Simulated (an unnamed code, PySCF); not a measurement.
Reaction R1 → P1 + P2, each structure at its B3LYP-D3(BJ)/def2-TZVP stationary point, reached from a drawn start (curvature not checked).
R1, F4Re (SMILES [F][Re]([F])([F])[F]) (charge 0, multiplicity 4):
```xyz
5

Re     0.000     0.000     0.000
F      0.899     0.859     1.401
F      0.855    -0.876    -1.418
F     -0.882     0.895    -1.389
F     -0.871    -0.879     1.406
```
P1, F3Re (SMILES [F][Re]([F])[F]) (charge 0, multiplicity 5):
| atom | x (Å) | y (Å) | z (Å) |
|---|---|---|---|
| Re | -0.1090 | 0.1962 | -0.0003 |
| F | 1.6853 | -0.4010 | -0.0066 |
| F | -1.0276 | 1.8479 | -0.0032 |
| F | -0.5486 | -1.6430 | 0.0102 |
P2: F atom, charge 0, multiplicity 2.

```csv
level,reaction energy (kJ/mol),cost
HF/def2-SVP,168.8,-
SVWN5/def2-TZVPP,566.5,×0.6
PBE/def2-TZVPP,469.5,×1
BLYP/def2-TZVPP,461.3,×1
B3LYP/def2-TZVPP,428.6,×1
PBE0/def2-TZVPP,415.5,×1
BHLYP/def2-TZVPP,370.3,×1
M06-2X/def2-TZVPP,403.1,-
CAM-B3LYP/def2-TZVPP,434.6,×2
wB97X-V/def2-TZVPP,441.9,×3
B2PLYP/def2-TZVPP,429.0,×2
MP2/def2-SVP,397.8,-
MP2/def2-TZVPP,431.7,-
MP2/def2-QZVPP,439.8,×2
SCS-MP2/def2-SVP,390.4,-
SCS-MP2/def2-QZVPP,440.7,-
CCSD/def2-SVP,349.6,-
CCSD/def2-TZVPP,378.3,-
CCSD(T)/def2-SVP,368.1,×5
"MP2/CBS(def2-TZVPP, def2-QZVPP) + ΔCCSD(T)/def2-TZVPP",416.3,×80
```

P less R. No zero-point or thermal terms; open shells are unrestricted; no spin–orbit coupling. The spin states of the d-block species are the ones drawn and need not be the lowest.

Cores are frozen in the correlated methods. CBS(a, b) extrapolates the correlation energy as X⁻³ and adds the Hartree–Fock energy of set b.

Programs: the unnamed code with Gaussian orbitals; PySCF for M06-2X. No computed number here is a measurement. Elements past Kr take the def2 small-core potentials, without spin–orbit coupling.

Costs are rough ratios of core time to PBE/def2-TZVPP (about 15 s over the structures, on one shared machine); a dash marks a level with no comparable run of its own.
